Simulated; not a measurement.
`[SiH3][SiH]1OC1(Cl)Cl` + `F[SiH2][CH2][AlH2]` → `F[SiH]([SiH3])[CH2][AlH2]` + `ClC1(Cl)O[SiH2]1`  (formal exchange of groups at the Si–Si bond)

Isolated molecules relaxed with PBE0-D4/def2-TZVP; ΔE leaves out vibrations. CBS: MP2 limit from def2 TZ/QZ plus the TZ coupled-cluster correction, frozen cores. DFT in def2-TZVPP. Each species was taken in one conformer, which may not be the lowest.

**Question.** Is it downhill or uphill in electronic energy at CCSD(T)/CBS, and by how much? (An estimate is asked.)

**Answer.** The calculation gave: Uphill: ΔE = +2.3 kcal/mol.

**Question.** What do these levels give: PBE0, MP2/def2-TZVPP, CCSD(T)/def2-TZVPP, HF/CBS(def2), MP2/CBS(def2), CCSD/CBS(def2)? (Estimate.)

**Answer.** Computed: PBE0 1.3, MP2/def2-TZVPP 2.7, CCSD(T)/def2-TZVPP 2.4, HF/CBS(def2) 6.7, MP2/CBS(def2) 2.6, CCSD/CBS(def2) 2.9 kcal/mol.

Largest T1 diagnostic among the species: 0.015.

In def2-TZVPP, CCSD(T) changes the Hartree–Fock value by −4.2 kcal/mol (the triples alone add −0.5 kcal/mol) and MP2 changes it by −3.9 kcal/mol. The D4 term adds −1.3 kcal/mol with B3LYP and −0.6 kcal/mol with PBE0; it sums over pairs of atoms, weighted by their polarisabilities, and B3LYP, whose exchange is more repulsive, gets the larger term.

B3LYP here is the variant with VWN-RPA as its local correlation; programs differ in this.

Wall-clock times of runs on species here (7 to 13 atoms): PBE0-D4/def2-TZVPP single point (4 runs), 3.1 to 6 s each; PBE0-D4/def2-TZVP relaxation (4 runs), 46 to 50 s each; CCSD(T)/def2-TZVPP single point (4 runs), 88 s to 5.5 min each; PBE0-D4/def2-TZVP vibrational analysis (3 runs), 2.5 to 3.1 min each. They ran on 2 to 4 threads of Arm Neoverse V1 or Intel Xeon 6975P-C. The hosts were shared, and the program was a development build.
